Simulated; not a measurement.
Results of a calculation; reference values are marked as such.
Species: neutral livermorium. Configuration: [Rn] 5f14 6d10 7s2 7p4 (a chosen configuration; the ground configuration is not known). Code: a radial shooting solver on a logarithmic mesh with Libxc functionals. Model: non-relativistic Kohn-Sham, PBE, spin-polarised, spherical densities, point nucleus; open shells are filled with parallel spins first (spin-orbit coupling, left out, can overturn this in heavy ions); relativity is left out, which matters for an element this heavy.

Unscreened Slater integrals over Kohn-Sham orbitals (eV). They are taken over the spin-up orbitals.

F0(7p,7p): 7.8645
F2(7p,7p): 4.2943
F0(7p,7s): 8.5342
G1(7p,7s): 5.6740
F0(7p,6d): 9.7385
F2(7p,6d): 2.9340
G1(7p,6d): 0.84706
G3(7p,6d): 0.77841
F0(7s,7s): 9.4640
F0(7s,6d): 11.392
G2(7s,6d): 1.5364
F0(6d,6d): 17.962
F2(6d,6d): 9.7212
F4(6d,6d): 6.6227

Derived for the open shells (J is the average intra-shell exchange parameter used in DFT+U). 7p: J = F2/5 = 0.8589 eV.

Timing: the calculation behind this needed 0.33 s (wall time) on one thread (processor not recorded).
